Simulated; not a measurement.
A set of 12 reactions (ligand exchange), with CCSD(T)/CBS values in kJ/mol:

```tsv
reaction	ΔE
`CCBB[SiH3]` + `B[SiH2]N` → `B[SiH2]N[SiH3]` + `BBCC`	-59.2
`C[SiH2]C(F)Cl` + `S[SiH](Cl)Cl` → `C[SiH2]S[SiH](Cl)Cl` + `FCCl`	-87.5
`F[SiH](F)[S][GeH3]` + `CC=N` → `C/C=[N]\[GeH3]` + `F[SiH](F)S`	62.1
`BSC` + `C=CCN` → `BNCC=C` + CH₃SH	-55.6
`CO[SiH2]OC(C)=O` + H₂Se → `CO[SiH2][SeH]` + `CC(=O)O`	34.7
`[SiH3][SiH2][SiH3]` + `O[SiH2]S` → `O[SiH2]S[SiH3]` + `[SiH3][SiH3]`	-54.0
`BC([SiH3])Br` + `[NH2][Al]([NH2])[F]` → `[NH2][Al]([F])[NH][SiH3]` + `BCBr`	-63.4
`[SiH3][Al]([Cl])[SnH3]` + `CSS` → `CS[S][SnH3]` + `[SiH3][AlH][Cl]`	-14.2
`F[CH]([AlH2])[SiH3]` + `CC(=N)Cl` → `C/C(Cl)=N\[SiH3]` + `F[CH2][AlH2]`	-37.6
`CO[SiH2][AlH2]` + `N[SiH2]F` → `CO[SiH2]N[SiH2]F` + `[AlH3]`	-77.7
`CCB(F)Cl` + `O[SiH3]` → `FB(Cl)O[SiH3]` + `CC`	-123.1
`C[SiH2]O[SiH3]` + `OB(O)Br` → `OB(Br)O[SiH3]` + `C[SiH2]O`	14.7
```

Computed with an electronic-structure code on PBE0-D4/def2-TZVP structures; ΔE is electronic, products minus reactants. CCSD(T)/CBS is the MP2 limit (def2-TZVPP, def2-QZVPP) plus CCSD(T) − MP2 in def2-TZVPP, frozen cores. This one scheme is used for every species. Double bonds are as drawn, so ΔE can hold a change between cis and trans. Functionals use def2-TZVPP. B3LYP here is the variant with VWN-RPA as its local correlation; programs differ in this. def2 core potentials past Kr. For Br, Ge, Se, Sn outer-core shells are correlated without core-valence functions, which leaves a few kJ/mol of doubt a bond. Scalar relativity is left out up to krypton. Each species was taken in one conformer, which may not be the lowest. Close contacts that the SMILES don't draw, and that count in the energies: Br···B 2.32 Å in `BCBr`.

Task: Give the mean, mean absolute and largest difference (level minus CCSD(T)/CBS, kJ/mol) for: PBE-D4, PBE0-D4, B3LYP-D4, B2PLYP, PBE, B3LYP, HF/def2-TZVPP, MP2/def2-TZVPP, SCS-MP2/def2-TZVPP, CCSD(T)/def2-TZVPP, MP2/def2-QZVPP, SCS-MP2/def2-QZVPP, HF/CBS(def2), MP2/CBS(def2). (Best estimate.)

Result: Computed: 
```tsv
level	mean	mean absolute	largest
PBE-D4	5.7	8.1	21.4
PBE0-D4	3.5	5.9	14.3
B3LYP-D4	-0.3	2.2	-6.8
B2PLYP	-0.5	2.5	-6.1
PBE	7.0	9.6	25.4
B3LYP	1.8	4.6	10.8
HF/def2-TZVPP	-4.6	8.3	-19.5
MP2/def2-TZVPP	-3.5	3.7	-8.6
SCS-MP2/def2-TZVPP	-3.5	4.6	-9.9
CCSD(T)/def2-TZVPP	0.6	2.0	4.5
MP2/def2-QZVPP	-4.0	4.0	-9.0
SCS-MP2/def2-QZVPP	-3.9	4.6	-10.4
HF/CBS(def2)	-5.1	9.2	-20.5
MP2/CBS(def2)	-4.1	4.4	-9.2
```

The largest T1 diagnostic in the set is 0.015, for `CC(=O)O` (customary mark 0.02).

CCSD(T)/CBS is a level of theory with its own doubt, and the functionals carry their triple-zeta basis error, so these figures describe this set and don't rank the functionals.

Wall-clock times of runs on species here (3 to 15 atoms): PBE-D4/def2-TZVPP single point (48 runs), 0.4 to 6.5 s each on 2 to 4 threads, plus one NVIDIA H100 GPU for 3 of the runs; B3LYP-D4/def2-TZVPP single point (48 runs), 0.5 to 11 s each on 2 to 4 threads, plus one NVIDIA H100 GPU for 3 of the runs; PBE0-D4/def2-TZVP relaxation (47 runs), 1.1 s to 2.4 min each on 2 to 4 threads, plus one NVIDIA H100 GPU for 4 of the runs; PBE0-D4/def2-TZVP vibrational analysis (38 runs), 4.5 s to 6.1 min each on 2 to 4 threads, plus one NVIDIA H100 GPU for one of the runs. They ran on various AMD EPYC, Arm Neoverse and Intel Xeon processors (where recorded). Some hosts and some GPUs were shared with other jobs. The program was a development build.
